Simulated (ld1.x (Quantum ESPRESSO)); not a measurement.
## Building the TM potential for Mo (Z = 42) (BP86, scalar-relativistic).

The input file (ld1.x (Quantum ESPRESSO) 7.5):

```
&input
   title='Mo', zed=42., rel=1, dft='BP', iswitch=3,
   config='[Kr] 4d5 5s1 5p0',
   nld=3, rlderiv=3.80, eminld=-2.0, emaxld=5.0, deld=0.02
 /
 &inputp
   pseudotype=2, tm=.true., lloc=2,
   nlcc=.true., new_core_ps=.true., rcore=1.65,
   file_pseudopw='Mo.UPF', file_wfcaegen='ae.wfc', file_wfcncgen='nc.wfc', file_beta='beta', file_chi='chi'
 /
3
5S  1  0   1.00   0.00  3.20  3.20  0.0
5P  2  1   0.00   0.00  3.50  3.50  0.0
4D  3  2   5.00   0.00  2.05  2.05  0.0
 &test
   configts(1)='4d5 5s1 5p0'
 /
```

Command:

```bash
ld1.x < Mo.in > Mo.out
```

Output (shortened: banner, matrices, multipoles, cross overlaps and the repeated all-electron block are left out):

```
Program LD1 v.7.5
     --------------------------- All-electron run ----------------------------

     Mo
     scalar relativistic calculation

     atomic number is 42.00
     dft =BP   lsd =0 sic =0 latt =0  beta=0.20 tr2=1.0E-14
     Exchange-correlation= BP
                           (   1   1   1   1   0   0   0)
     mesh =1229 r(mesh) = 100.71859 a.u. xmin = -7.00 dx = 0.01250
     1 Ry =  13.60569312 eV, c = 137.03599908

     n l     nl                  e(Ry)          e(Ha)          e(eV)
     1 0     1S 1( 2.00)     -1457.2736      -728.6368    -19827.2169
     2 0     2S 1( 2.00)      -205.8253      -102.9127     -2800.3965
     2 1     2P 1( 6.00)      -184.0054       -92.0027     -2503.5204
     3 0     3S 1( 2.00)       -35.0414       -17.5207      -476.7628
     3 1     3P 1( 6.00)       -27.8918       -13.9459      -379.4870
     4 0     4S 1( 2.00)        -4.7410        -2.3705       -64.5050
     4 1     4P 1( 6.00)        -2.8383        -1.4191       -38.6167
     3 2     3D 1(10.00)       -16.2594        -8.1297      -221.2207
     4 2     4D 1( 5.00)        -0.2863        -0.1431        -3.8950
     5 0     5S 1( 1.00)        -0.3140        -0.1570        -4.2725
     5 1     5P 1( 0.00)        -0.0837        -0.0419        -1.1388

     final scf error:  7.0E-15 reached in  27 iterations

     Etot =   -8099.004099 Ry,   -4049.502049 Ha, -110192.564372 eV

     Ekin =    8350.709126 Ry,    4175.354563 Ha,  113617.185722 eV
     Encl =  -19516.450253 Ry,   -9758.225126 Ha, -265534.832990 eV
     Eh   =    3315.429920 Ry,    1657.714960 Ha,   45108.722067 eV
     Exc  =    -248.692892 Ry,    -124.346446 Ha,   -3383.639171 eV

     normalization and overlap integrals

     s(1S/1S) =  1.000000  <r> =   0.0352  <r2> =    0.0017  r(max) =   0.0229
     s(2S/2S) =  1.000000  <r> =   0.1537  <r2> =    0.0278  r(max) =   0.1303
     s(2P/2P) =  1.000000  <r> =   0.1339  <r2> =    0.0219  r(max) =   0.1041
     s(3S/3S) =  1.000000  <r> =   0.4289  <r2> =    0.2107  r(max) =   0.3819
     s(3P/3P) =  1.000000  <r> =   0.4306  <r2> =    0.2158  r(max) =   0.3771
     s(4S/4S) =  1.000000  <r> =   1.1068  <r2> =    1.3897  r(max) =   0.9874
     s(4P/4P) =  1.000000  <r> =   1.2374  <r2> =    1.7591  r(max) =   1.0643
     s(3D/3D) =  1.000000  <r> =   0.4153  <r2> =    0.2074  r(max) =   0.3206
     s(4D/4D) =  1.000000  <r> =   2.0026  <r2> =    5.0826  r(max) =   1.3838
     s(5S/5S) =  1.000000  <r> =   3.5620  <r2> =   14.5910  r(max) =   2.9295
     s(5P/5P) =  1.000000  <r> =   5.1949  <r2> =   32.0205  r(max) =   4.0545

     ------------------------ End of All-electron run ------------------------

     --------------------- Generating NC pseudopotential ---------------------

      Generating local pot.: lloc=2, matching radius rcloc =   2.0500

      Computing core charge for nlcc:

       r > 1.67 : true rho core
      Core charge pseudized with two Bessel functions
      Integrated core pseudo-charge :  10.98

      Wfc   5S  rcut= 3.197  Using Troullier-Martins method

      Wfc   5P  rcut= 3.534  Using Troullier-Martins method

     ------------------- End of pseudopotential generation -------------------

     Computing logarithmic derivative in   3.78520
     Computing logarithmic derivative in   3.78520
     Computing the partial wave expansion
     R is outside the sphere for l=    0 j= 0.00
     R is outside the sphere for l=    1 j= 0.00
       no projector for channel:   2

     ---------------------- Testing the pseudopotential ----------------------

     Mo
     scalar relativistic calculation

     atomic number is 42.00   valence charge is  6.00
     dft =BP   lsd =0 sic =0 latt =0  beta=0.20 tr2=1.0E-14
     mesh =1229 r(mesh) = 100.71859 xmin = -7.00 dx = 0.01250

     n l     nl             e AE (Ry)        e PS (Ry)    De AE-PS (Ry)
     3 2     4D   1( 5.00)       -0.28628       -0.28628        0.00000
     1 0     5S   1( 1.00)       -0.31402       -0.31402        0.00000
     2 1     5P   1( 0.00)       -0.08370       -0.08370       -0.00000

     eps = 3.5E-15  iter = 12

     Etot =   -8099.004099 Ry,   -4049.502049 Ha, -110192.564372 eV
     Etotps =   -31.986781 Ry,     -15.993390 Ha,    -435.202323 eV

     Ekin =      17.822294 Ry,       8.911147 Ha,     242.484669 eV
     Encl =     -42.957406 Ry,     -21.478703 Ha,    -584.465288 eV
     Ehrt =      14.746301 Ry,       7.373150 Ha,     200.633643 eV
     Ecxc =     -21.957882 Ry,     -10.978941 Ha,    -298.752208 eV
     (Ecc =     -16.043142 Ry,      -8.021571 Ha,    -218.278071 eV)
     Epseu=       0.359913 Ry,       0.179956 Ha,       4.896861 eV

     ---------------------- End of pseudopotential test ----------------------
```

Note: ghost states, extra bound levels that the all-electron valence spectrum of the same l lacks: s at -66.5 eV, p at -18.1 eV. A true bound ghost makes a file unfit for plane-wave use.

Generation and configuration tests took about 1.3 s on one core of a shared server CPU.

Transferability test of the new file with ld1.x, input:

```
&input
   title='Mo', zed=42., rel=1, dft='BP', iswitch=2,
   config='[Kr] 4d5 5s1 5p0'
 /
 &test
   file_pseudo='Mo.UPF', nconf=8,
   configts(1)='4d5 5s1 5p0',
   configts(2)='4d5 5s0 5p0',
   configts(3)='4d4 5s0 5p0',
   configts(4)='4d3 5s0 5p0',
   configts(5)='4d4 5s1 5p1',
   configts(6)='4d4 5s2 5p0',
   configts(7)='4d2 5s0 5p0',
   configts(8)='4d4 5s1 5p0'
 /
```

```bash
ld1.x < Mo.test.in > Mo.test.out
```

Pseudopotential blocks of its output, shortened (energy terms left out; the distinct warnings before each block abridged to one line each):

```
     ---------------------- Testing the pseudopotential ----------------------

     n l     nl             e AE (Ry)        e PS (Ry)    De AE-PS (Ry)
     3 2     4D   1( 5.00)       -0.28628       -0.28628        0.00000
     1 0     5S   1( 1.00)       -0.31402       -0.31402        0.00000
     2 1     5P   1( 0.00)       -0.08370       -0.08370       -0.00000

     eps = 2.2E-15  iter = 12

     Etot =   -8099.004099 Ry,   -4049.502049 Ha, -110192.564370 eV
     Etotps =   -31.986781 Ry,     -15.993390 Ha,    -435.202324 eV

     ---------------------- End of pseudopotential test ----------------------

          Warning: n=2, l=1 expected 0 nodes, found 1
     ---------------------- Testing the pseudopotential ----------------------

     n l     nl             e AE (Ry)        e PS (Ry)    De AE-PS (Ry)
     3 2     4D   1( 5.00)       -0.77555       -0.77410       -0.00145
     1 0     5S   1( 0.00)       -0.73320       -0.73567        0.00246
     2 1     5P   1( 0.00)       -0.43547       -0.44126        0.00580  !

     eps = 8.0E-16  iter = 10

     Etot =   -8098.483715 Ry,   -4049.241857 Ha, -110185.484185 eV
     Etotps =   -31.465300 Ry,     -15.732650 Ha,    -428.107218 eV
     dEtot_ae =       0.520384 Ry
     dEtot_ps =       0.521481 Ry,   Delta E=      -0.001097 Ry

     ---------------------- End of pseudopotential test ----------------------

          ---------------------- Testing the pseudopotential ----------------------

     n l     nl             e AE (Ry)        e PS (Ry)    De AE-PS (Ry)
     3 2     4D   1( 4.00)       -1.53833       -1.54907        0.01074  !
     1 0     5S   1( 0.00)       -1.30333       -1.30808        0.00475
     2 1     5P   1( 0.00)       -0.92423       -0.92423        0.00000

     eps = 9.8E-15  iter = 14

     Etot =   -8097.338428 Ry,   -4048.669214 Ha, -110169.901771 eV
     Etotps =   -30.316851 Ry,     -15.158425 Ha,    -412.481768 eV
     dEtot_ae =       1.665670 Ry
     dEtot_ps =       1.669930 Ry,   Delta E=      -0.004260 Ry

     ---------------------- End of pseudopotential test ----------------------

          Warning: n=1, l=0 expected 0 nodes, found 1
     ---------------------- Testing the pseudopotential ----------------------

     n l     nl             e AE (Ry)        e PS (Ry)    De AE-PS (Ry)
     3 2     4D   1( 3.00)       -2.42384       -2.46667        0.04283  !
     1 0     5S   1( 0.00)       -1.95246       -1.95246        0.00000
     2 1     5P   1( 0.00)       -1.49867       -1.49867        0.00000

     eps = 3.9E-15  iter = 16

     Etot =   -8095.366371 Ry,   -4047.683186 Ha, -110143.070566 eV
     Etotps =   -28.319703 Ry,     -14.159851 Ha,    -385.309188 eV
     dEtot_ae =       3.637728 Ry
     dEtot_ps =       3.667078 Ry,   Delta E=      -0.029350 Ry

     ---------------------- End of pseudopotential test ----------------------

          BEWARE! Errors in PS-KS equations
     ---------------------- Testing the pseudopotential ----------------------

     n l     nl             e AE (Ry)        e PS (Ry)    De AE-PS (Ry)
     3 2     4D   1( 4.00)       -0.51691       -0.95678        0.43987  !
     1 0     5S   1( 1.00)       -0.43330       -0.82108        0.38778  !
     2 1     5P   1( 1.00)       -0.16375       -0.16375        0.00000

     eps = 1.7E-15  iter = 28

     Etot =   -8098.729426 Ry,   -4049.364713 Ha, -110188.827262 eV
     Etotps =   -31.544319 Ry,     -15.772160 Ha,    -429.182327 eV
     dEtot_ae =       0.274672 Ry
     dEtot_ps =       0.442462 Ry,   Delta E=      -0.167789 Ry

     ---------------------- End of pseudopotential test ----------------------

          ---------------------- Testing the pseudopotential ----------------------

     n l     nl             e AE (Ry)        e PS (Ry)    De AE-PS (Ry)
     3 2     4D   1( 4.00)       -0.42416       -0.43275        0.00859  !
     1 0     5S   1( 2.00)       -0.37047       -0.36821       -0.00225
     2 1     5P   1( 0.00)       -0.11255       -0.11255        0.00000

     eps = 6.2E-15  iter = 25

     Etot =   -8098.992790 Ry,   -4049.496395 Ha, -110192.410511 eV
     Etotps =   -31.970834 Ry,     -15.985417 Ha,    -434.985361 eV
     dEtot_ae =       0.011308 Ry
     dEtot_ps =       0.015947 Ry,   Delta E=      -0.004638 Ry

     ---------------------- End of pseudopotential test ----------------------

          ---------------------- Testing the pseudopotential ----------------------

     n l     nl             e AE (Ry)        e PS (Ry)    De AE-PS (Ry)
     3 2     4D   1( 2.00)       -3.40687       -3.50209        0.09522  !
     1 0     5S   1( 0.00)       -2.66708       -2.66708        0.00000
     2 1     5P   1( 0.00)       -2.14474       -2.14474        0.00000

     eps = 6.6E-15  iter = 11

     Etot =   -8092.458538 Ry,   -4046.229269 Ha, -110103.507481 eV
     Etotps =   -25.344271 Ry,     -12.672136 Ha,    -344.826377 eV
     dEtot_ae =       6.545561 Ry
     dEtot_ps =       6.642510 Ry,   Delta E=      -0.096949 Ry

     ---------------------- End of pseudopotential test ----------------------

          ---------------------- Testing the pseudopotential ----------------------

     n l     nl             e AE (Ry)        e PS (Ry)    De AE-PS (Ry)
     3 2     4D   1( 4.00)       -0.94889       -0.95678        0.00789  !
     1 0     5S   1( 1.00)       -0.82208       -0.82108       -0.00100
     2 1     5P   1( 0.00)       -0.50251       -0.65063        0.14813  !

     eps = 8.6E-15  iter = 27

     Etot =   -8098.400803 Ry,   -4049.200401 Ha, -110184.356107 eV
     Etotps =   -31.380571 Ry,     -15.690286 Ha,    -426.954421 eV
     dEtot_ae =       0.603296 Ry
     dEtot_ps =       0.606210 Ry,   Delta E=      -0.002913 Ry

     ---------------------- End of pseudopotential test ----------------------
```
